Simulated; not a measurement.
Trial structure: SiH5, start shape: pentagonal planar.

```xyz
6

Si     0.0000     0.0000     0.0000
H      1.4118     0.0000     0.0000
H      0.4363     1.3427     0.0000
H     -1.1422     0.8298     0.0000
H     -1.1422    -0.8298     0.0000
H      0.4363    -1.3427     0.0000
```
Charge 0, spin multiplicity 2.

**Question.** Describe the outcome of relaxing it with frozen-core MP2/def2-TZVP, unrestricted.

**Answer.** After 5 energy evaluations the energy has fallen by 28.4 kcal/mol and the intended bonds are there, in a shape that is pentagonal planar. The end point (D5h): saddle of order 5, 1644i, 1644i, 789i, 789i, 502i cm⁻¹. The lowest imaginary mode moves mainly H4, H5, H6, H3. The symmetry of the start probably held the run here.
Displaced along the imaginary mode, the structure relaxes by a further 136.9 kcal/mol and now it ends as separated H4Si + H (closest contact H2···H3 4.3 Å), SMILES [H].[SiH4]. No longer counted as bonds: Si1–H2 (1.59 → 4.94 Å). The end point (C2v): very flat minimum (lowest mode 10i cm⁻¹; its symmetry is not resolved).

Final geometry:
```xyz
6

Si    -0.8240     0.0000     0.0000
H      4.1201     0.0002    -0.0001
H      0.0286     1.0354    -0.6175
H     -1.6766     0.6177     1.0354
H     -1.6765    -0.6176    -1.0356
H      0.0284    -1.0356     0.6177
```

At the end point <S²> of the reference = 0.75. At the D5h saddle: <S²> of the reference determinant is 1.88 against 0.75 for a pure state, so the energy is that of a mixture of spin states. At the end point: Which piece holds the spin is not read from the run. At the end point: Distances between the pieces and their soft modes are only loosely converged. Bonds are judged by distance (1.2 times the sum of covalent radii, 1.32 for bridging hydrogen, 1.5 where pieces are held stiffly; atoms across a flat four-ring of two O, N, S or halogen bridges, and doubly bridged s-block atoms, are not joined).
